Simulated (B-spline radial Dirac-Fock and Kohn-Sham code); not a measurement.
Model: ΔSCF Dirac-Fock with Breit, self-energy and vacuum polarisation, finite nucleus, configuration average. Program: an atomic code on a B-spline grid. Free neutral atoms.

Problem. Order these X-ray lines by photon energy, lowest first.
A. Es Lβ3
B. Lr Lβ6
C. Lr Lβ3
D. Pa Lβ1
E. Fm Lγ3
F. Ac Lβ5

Solution. F (15792.1 eV), D (16702.7 eV), B (20172.7 eV), A (21522.9 eV), C (24221.8 eV), E (26200.3 eV).

Values without a named source are computed, but for edge energies of neutral atoms, which are taken from tables.
